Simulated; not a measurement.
`C[CH2][SbH][OH]` + `B[SiH2]C` → `B[SiH](C)CC` + `[OH][SbH2]`  (formal exchange of groups at a C–Sb bond)

Gas-phase electronic energies from the program, PBE0-D4/def2-TZVP geometries. CBS: MP2 limit from def2 TZ/QZ plus the TZ coupled-cluster correction, frozen cores. Functionals use def2-TZVPP. B3LYP here is the variant with VWN-RPA as its local correlation; programs differ in this. def2 core potentials past Kr. For Sb outer-core shells are correlated without core-valence functions, which leaves a few kJ/mol of doubt a bond. Each species was taken in one conformer, which may not be the lowest.

Problem. Is it downhill or uphill in electronic energy at CCSD(T)/CBS, and by how much? (Estimate.)

Solution. The calculation gave: Nearly level: ΔE = -0.6 kJ/mol.

Problem. What do these levels give: r2SCAN-D4, B3LYP-D4, ωB97X-V, ωB97M-V, HF/def2-TZVPP, MP2/def2-TZVPP, SCS-MP2/def2-TZVPP, CCSD/def2-TZVPP, CCSD(T)/def2-TZVPP, HF/def2-QZVPP, SCS-MP2/def2-QZVPP, HF/CBS(def2)? (Best estimate.)

Solution. Computed: r2SCAN-D4 -7.6, B3LYP-D4 -6.2, ωB97X-V -8.0, ωB97M-V -9.2, HF/def2-TZVPP -6.4, MP2/def2-TZVPP 0.1, SCS-MP2/def2-TZVPP -0.3, CCSD/def2-TZVPP -4.6, CCSD(T)/def2-TZVPP -3.8, HF/def2-QZVPP -6.2, SCS-MP2/def2-QZVPP 1.4, HF/CBS(def2) -6.1 kJ/mol.

Largest T1 diagnostic among the species: 0.014.

Wall times of runs on species here (5 to 16 atoms): PBE0-D4/def2-TZVPP single point (4 runs), 1.1 to 2.9 s each; CCSD(T)/def2-TZVPP single point (4 runs), 12 s to 9.3 min each. They ran on 2 to 4 threads of various AMD EPYC and Arm Neoverse processors. The hosts were shared with other jobs. The program was a development build.
